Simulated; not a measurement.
Compare A (`BNCC`) with its isomer B (`BN(C)C`).

Computed with an electronic-structure code on PBE0-D4/def2-TZVP structures; ΔE is electronic, products minus reactants. CCSD(T)/CBS is the MP2 limit (def2-TZVPP, def2-QZVPP) plus CCSD(T) − MP2 in def2-TZVPP, frozen cores. Functionals use def2-TZVPP. B3LYP here is the variant with VWN-RPA as its local correlation; programs differ in this. Each species was taken in one conformer, which may not be the lowest.

Which isomer does CCSD(T)/CBS put lower? Give the gap. (An estimate is asked.)

The calculation gave: A, by 29.0 kJ/mol.

Give E(B) − E(A) in kJ/mol with ωB97M-V, MP2/def2-TZVPP, PBE0-D4, CCSD/def2-TZVPP, CCSD(T)/def2-SVP, PBE-D4, B3LYP. (Best estimate.)

Computed: ωB97M-V 29.7, MP2/def2-TZVPP 28.3, PBE0-D4 29.2, CCSD/def2-TZVPP 28.9, CCSD(T)/def2-SVP 26.6, PBE-D4 27.6, B3LYP 29.4. None reverses the order clearly.

Does the order hold for the free energy at 298.15 K (harmonic terms from PBE0-D4)? (An estimate is asked.)

Computed: Yes: G(B) − G(A) = +30.7 kJ/mol, for one conformer each.

Largest T1 diagnostic: 0.012.

Leaving LDA and LC-ωPBE aside and taking each functional with its dispersion term where it has one, the values, not all of them listed here, spread over 4.4 kJ/mol, from BLYP-D4 to r2SCAN0-D4. LDA lies −3.5 kJ/mol from PBE without D4. In def2-TZVPP, CCSD(T) changes the Hartree–Fock value by −4.6 kJ/mol (the triples alone add −1.1 kJ/mol) and MP2 changes it by −4.1 kJ/mol.

Wall-clock times of runs on species here (12 atoms): BLYP-D4/def2-TZVPP single point (2 runs), 2.8 to 4.9 s each; CCSD(T)/def2-SVP single point (2 runs), 5 to 8.5 s each; PBE0-D4/def2-TZVP relaxation (2 runs), 28 to 36 s each; PBE0-D4/def2-TZVP vibrational analysis (2 runs), 2.9 to 5 min each. They ran on 2 threads (processor not recorded). The program was a development build.
